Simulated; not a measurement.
All-electron atom: the neptunium ion Np11+ in [Kr] 4d10 4f14 5s2 5p5 5d10 6s2 6p3 (not the ground configuration). Calculated with a radial shooting solver on a logarithmic mesh with Libxc functionals: scalar-relativistic Kohn-Sham, PBEsol, spin-polarised, spherical densities, finite nucleus; open shells are filled with parallel spins first (spin-orbit coupling, left out, can overturn this in heavy ions); Fermi nuclear charge, rms radius 5.7436 fm.

Radial electron density D(r) = 4 pi r^2 rho(r):

```
   r/bohr * D(r) (the largest magnitude, 183, reaches the edge; | marks zero)
0.0006217 |   *
0.0007179 |    *
0.0008291 |    *
0.0009576 |      *
 0.001097 |       *
 0.001267 |        *
 0.001463 |          *
  0.00169 |            *
 0.001952 |               *
 0.002254 |                 *
 0.002603 |                    *
 0.003006 |                       *
 0.003472 |                          *
 0.003977 |                             *
 0.004593 |                                 *
 0.005305 |                                   *
 0.006127 |                                     *
 0.007075 |                                       *
 0.008171 |                                        *
 0.009437 |                                       *
   0.0109 |                                      *
  0.01259 |                                     *
  0.01442 |                                   *
  0.01665 |                                   *
  0.01923 |                                   *
  0.02221 |                                      *
  0.02565 |                                          *
  0.02963 |                                               *
  0.03421 |                                                   *
  0.03951 |                                                      *
  0.04563 |                                                      *
  0.05228 |                                                   *
  0.06038 |                                              *
  0.06973 |                                           *
  0.08053 |                                            *
    0.093 |                                               *
   0.1074 |                                                   *
    0.124 |                                                    *
   0.1433 |                                              *
   0.1654 |                                      *
   0.1895 |                                 *
   0.2189 |                                *
   0.2528 |                                    *
    0.292 |                                     *
   0.3372 |                                  *
   0.3894 |                          *
   0.4497 |                  *
   0.5194 |             *
   0.5998 |           *
   0.6872 |          *
   0.7936 |        *
   0.9166 |      *
    1.059 |    *
    1.222 |  *
    1.412 | *
     1.63 |*
    1.883 |*
    2.175 *
    2.491 *
    2.877 *
    3.323 *
    3.838 *
```

D(r) has 4 maxima, at r = 0.00837, 0.0418, 0.116, 0.287 bohr, and minima at 0.0171, 0.0737, 0.205 bohr, inside which lie 1.84, 10.85, 30.09 electrons.

Time and hardware: the run behind this needed 0.29 s (wall time) on one thread (processor not recorded).
